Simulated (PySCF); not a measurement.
C3H5O, doublet (typed; the unrestricted solution is spin-contaminated), at a GFN2-xTB geometry; CCSD/6-31G run with PySCF.

Starting point, a job that works:

Input for PySCF:
```python
from pyscf import gto, scf, cc

mol = gto.Mole()
mol.atom = '''
C 
C  1 1.298995
C  2 1.499990 1 124.477516
O  2 1.387485 1 124.267384 3 -180.000000
H  1 1.062179 2 141.459751 4 -0.000000
H  3 1.084850 2 110.486155 1 0.000000
H  3 1.088080 6 109.773806 2 -120.634225
H  3 1.088080 6 109.773807 7 -118.731548
H  4 0.963685 2 110.157912 1 -0.000000
'''
mol.basis = '6-31g'
mol.spin = 1
mol.verbose = 5
mol.build()

mf = scf.UHF(mol)
mf.kernel()

mycc = cc.CCSD(mf)
mycc.kernel()
print('E(CCSD) = %.10f' % mycc.e_tot)
```

It converges to -191.61159 Eh.

Edit:
```diff
 mol.spin = 1
+mol.charge = 1
 mol.build()
```

Question: What happens when this is run?

Answer: The charge was typed as 1. The program stops before any SCF cycle: `RuntimeError: Electron number 30 and spin 1 are not consistent`.

Edit:
```diff
 mol.basis = '6-31g'
-mol.spin = 1
+mol.spin = 3
 mol.build()
```

Question: What does the program do after this edit?

Answer: The spin was typed as 3, another state of the same parity. The run ends without an error, but with the wrong result: -191.44315 Eh against -191.61159 Eh for the correct input (105.7 kcal/mol). Signs: electrons (alpha, beta) 17, 14 in place of 16, 15; <S^2> 3.77 in place of 0.95.

Edit:
```diff
 mol.basis = '6-31g'
-mol.spin = 1
+mol.spin = 2
 mol.build()
```

Question: What happens when this is run?

Answer: spin was given the multiplicity 2S+1, but PySCF reads 2S. The program stops before any SCF cycle: `RuntimeError: Electron number 31 and spin 2 are not consistent`.

Edit:
```diff
 H  3 1.088080 6 109.773807 7 -118.731548
-H  4 0.963685 2 110.157912 1 -0.000000
+H  4 0.963685 2 1.922618 1 -0.000000
 '''
```

Question: What happens when this is run?

Answer: The angle in row 9 of the Z-matrix is in radians. The run ends without an error, but with the wrong result: -189.78741 Eh against -191.61159 Eh for the correct input (1144.7 kcal/mol). Signs: nuclear repulsion 120.33 Eh in place of 112.62 Eh; <S^2> 1.07 in place of 0.95.

Edit:
```diff
-mycc = cc.CCSD(mf)
+mycc = cc.CCSD(mf, frozen=8)
 mycc.kernel()
```

Question: What happens when this is run?

Answer: frozen was given the number of core electrons, but PySCF reads it as a number of orbitals, so valence orbitals are frozen along with the 1s cores. The run ends without an error, but with the wrong result: -191.42374 Eh against -191.61159 Eh for the correct input (117.9 kcal/mol).
